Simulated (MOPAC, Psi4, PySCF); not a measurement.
Intermolecular potential of H2S ··· C4H4S (SMILES S and c1ccsc1). Monomers: optimised at B3LYP-D3(BJ) (def2-TZVP), held rigid. Orientation: lowest of the rigid-body minima from ten starts at GFN2-xTB. The monomers approach along the line of their centres of mass (distance R); nothing else relaxes.

Geometry at R = 3.70 Å (first 3 atoms: monomer A):
```
12

S     -0.0002     0.6187     0.0000
H     -0.9701    -0.3097     0.0000
H      0.9703    -0.3090     0.0000
C      0.8780    -1.0180     3.4157
C      1.5827    -1.9943     2.6586
C      0.7472    -2.8536     2.0051
S     -0.9025    -2.4797     2.3073
C     -0.4764    -1.1583     3.3198
H      1.3564    -0.2482     4.0036
H      2.6599    -2.0541     2.6030
H      1.0086    -3.6808     1.3663
H     -1.2430    -0.5615     3.7855
```

Levels: AM1, restricted, heats of formation (MOPAC); RKS-B3LYP/3-21G = restricted B3LYP/3-21G, no counterpoise correction run with PySCF 2.14.0; MP2/aug-cc-pVDZ = Psi4 with DF-MP2/aug-cc-pVDZ, frozen core, counterpoise-corrected; HF/aug-cc-pVDZ, counterpoise-corrected (Psi4); B3LYP/def2-TZVP, counterpoise-corrected (Psi4).

Interaction energies in kJ/mol (negative: bound); R is the distance of the centres of mass, d the H2···S7 distance.

```tsv
R / Å	d / Å	AM1	RKS-B3LYP/3-21G	MP2/aug-cc-pVDZ	HF/aug-cc-pVDZ	B3LYP/def2-TZVP
3.10	2.57	18.12	18.49	14.66	49.30	35.96
3.30	2.77	10.49	5.18	0.43	26.39	18.61
3.52	2.99	5.81	-0.98	-6.09	12.84	8.78
3.70	3.17	3.42	-2.81	-7.79	6.86	4.67
3.89	3.36	1.73	-3.28	-7.88	3.32	2.39
4.10	3.57	0.54	-3.03	-7.09	1.25	1.19
4.37	3.84	-0.28	-2.35	-5.72	0.03	0.57
4.69	4.16	-0.66	-1.67	-4.21	-0.48	0.32
5.19	4.66	-0.73	-1.15	-2.55	-0.59	0.10
5.86	5.33	-0.58	-0.88	-1.36	-0.48	-0.12
6.94	6.41	-0.35	-0.56	-0.59	-0.32	-0.21
8.23	7.70	-0.20	-0.33	-0.27	-0.19	-0.15
```

Lowest grid point: AM1 -0.73 kJ/mol at R = 5.19 Å; RKS-B3LYP/3-21G -3.28 kJ/mol at R = 3.89 Å; MP2/aug-cc-pVDZ -7.88 kJ/mol at R = 3.89 Å; HF/aug-cc-pVDZ -0.59 kJ/mol at R = 5.19 Å; B3LYP/def2-TZVP -0.21 kJ/mol at R = 6.94 Å.
